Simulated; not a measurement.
Reactions of `CCC#N`.

Gas-phase electronic energies from the program, PBE0-D4/def2-TZVP geometries. CCSD(T)/CBS is the MP2 limit (def2-TZVPP, def2-QZVPP) plus CCSD(T) − MP2 in def2-TZVPP, frozen cores. This one scheme is used for every species. DFT in def2-TZVPP. Elements past krypton have def2 core potentials. For I, Sc, Se outer-core shells are correlated without core-valence functions, which leaves a few kJ/mol of doubt a bond. Scalar relativity is left out up to krypton. One conformer a species, not always the lowest.

```
                                                      reaction  CCSD(T)/CBS(def2) (kJ/mol)
            `CCC#N` + `[OH][AlH][I]` → `CC[O][AlH][I]` + `C#N`                          78
                             `CCC#N` + `NCS` → `CCNCS` + `C#N`                           ?
                             `CCC#N` + `C#N` → `N#CCC#N` + CH₄                           0
                            `CCC#N` + H₂Se → `N#CC[SeH]` + CH₄                          15
`CCC#N` + `[OH][Sc]([Cl])[Cl]` → `C[O][Sc]([Cl])[Cl]` + `CC#N`                           ?
                   `CCC#N` + `CCC(=O)O` → `CCC(=O)OC` + `CC#N`                          42
                                           `CCC#N` → `C1=NCC1`                           ?
                                           `CCC#N` → `NC1C=C1`                         242
                   `CCC#N` + `FC[SiH3]` → `N#C[SiH2]CF` + `CC`                         -46
                             `CCC#N` + `CCO` → `CCOC#N` + `CC`                          64
```

(1) Fill in the missing values. (Estimate.)

Largest T1 diagnostic: 0.015, for `C[O][Sc]([Cl])[Cl]`.

Results:

(1) The program gave: `CCC#N` + `NCS` → `CCNCS` + `C#N`: +49.5 kJ/mol; `CCC#N` + `[OH][Sc]([Cl])[Cl]` → `C[O][Sc]([Cl])[Cl]` + `CC#N`: +43.8 kJ/mol; `CCC#N` → `C1=NCC1`: +137.3 kJ/mol.

Wall times of runs on species here (3 to 14 atoms): PBE0-D4/def2-TZVPP single point (22 runs), 0.25 to 6.5 s each on 2 to 4 threads; PBE0-D4/def2-TZVP vibrational analysis (20 runs), 1.7 s to 2.8 min each on 2 to 4 threads, plus one NVIDIA H100 GPU for one of the runs. They ran on various AMD EPYC, Arm Neoverse and Intel Xeon processors (where recorded). Some hosts and some GPUs were shared with other jobs. The program was a development build.
